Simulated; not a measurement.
Reaction (formal exchange of groups at a Ga–C bond): `C[CH2][GaH][CH3]` + `N=CF` → `[CH3][GaH][C](=N)F` + `CC`

Gas-phase electronic energies from the program, PBE0-D4/def2-TZVP geometries. CCSD(T)/CBS is the MP2 limit (def2-TZVPP, def2-QZVPP) plus CCSD(T) − MP2 in def2-TZVPP, frozen cores. This one scheme is used for every species. Functionals use def2-TZVPP. HSE06 is defined as in plane-wave codes. For Ga outer-core shells are correlated without core-valence functions, which leaves a few kJ/mol of doubt a bond. Scalar relativity is left out up to krypton. One conformer a species, not always the lowest.

```json
{"level": "PBE-D4", "ΔE (kcal/mol)": "-6.5", "difference from CCSD(T)/CBS": "-1.3"}
{"level": "B97M-V", "ΔE (kcal/mol)": "-6.7", "difference from CCSD(T)/CBS": "-1.5"}
{"level": "PBE0-D4", "ΔE (kcal/mol)": "-5.7", "difference from CCSD(T)/CBS": "-0.5"}
{"level": "r2SCANh-D4", "ΔE (kcal/mol)": "-6.2", "difference from CCSD(T)/CBS": "-1.0"}
{"level": "HSE06-D4", "ΔE (kcal/mol)": "-5.7", "difference from CCSD(T)/CBS": "-0.5"}
{"level": "ωB97X-V", "ΔE (kcal/mol)": "-6.5", "difference from CCSD(T)/CBS": "-1.3"}
{"level": "ωB97M-V", "ΔE (kcal/mol)": "-6.3", "difference from CCSD(T)/CBS": "-1.1"}
{"level": "PBE-QIDH", "ΔE (kcal/mol)": "-5.5", "difference from CCSD(T)/CBS": "-0.3"}
{"level": "BLYP", "ΔE (kcal/mol)": "-8.3", "difference from CCSD(T)/CBS": "-3.1"}
{"level": "r2SCAN", "ΔE (kcal/mol)": "-6.6", "difference from CCSD(T)/CBS": "-1.4"}
{"level": "PBE0", "ΔE (kcal/mol)": "-6.0", "difference from CCSD(T)/CBS": "-0.8"}
{"level": "r2SCANh", "ΔE (kcal/mol)": "-6.3", "difference from CCSD(T)/CBS": "-1.1"}
{"level": "BHLYP", "ΔE (kcal/mol)": "-6.8", "difference from CCSD(T)/CBS": "-1.6"}
{"level": "HF/def2-TZVPP", "ΔE (kcal/mol)": "-6.8", "difference from CCSD(T)/CBS": "-1.6"}
{"level": "SCS-MP2/def2-QZVPP", "ΔE (kcal/mol)": "-5.6", "difference from CCSD(T)/CBS": "-0.4"}
{"level": "HF/CBS(def2)", "ΔE (kcal/mol)": "-6.6", "difference from CCSD(T)/CBS": "-1.4"}
{"level": "CCSD(T)/CBS", "ΔE (kcal/mol)": "-5.2", "difference from CCSD(T)/CBS": "0"}
```

Largest T1 diagnostic among the species: 0.014.

From PBE to PBE0 (25 % exact exchange), in def2-TZVPP and without D4, ΔE moves by +0.8 kcal/mol. In def2-TZVPP, CCSD(T) changes the Hartree–Fock value by +0.9 kcal/mol (the triples alone add −0.2 kcal/mol) and MP2 changes it by +1.5 kcal/mol.

CCSD(T)/CBS has its own doubt, a few kJ/mol and more with outer-core shells, so smaller differences from it don't rank the levels.

Wall times of runs on species here (5 to 13 atoms): PBE-D4/def2-TZVPP single point (4 runs), 0.75 to 4.1 s each on 2 to 4 threads; HSE06-D4/def2-TZVPP single point, 3 s on 4 threads; wB97X-V/def2-TZVPP single point (4 runs), 2.4 to 11 s each on 2 to 4 threads; wB97M-V/def2-TZVPP single point (4 runs), 2.8 to 18 s each on 2 to 4 threads; PBE0-D4/def2-TZVP relaxation (4 runs), 2.7 s to 1.7 min each on 2 to 4 threads, plus one NVIDIA H100 GPU for one of the runs; CCSD(T)/def2-QZVPP single point (2 runs), 4.8 to 5.7 min each on 2 threads. They ran on AMD EPYC 7R13 or Arm Neoverse V2 (where recorded). Some hosts and some GPUs were shared, so the times are rough. The program was a development build.
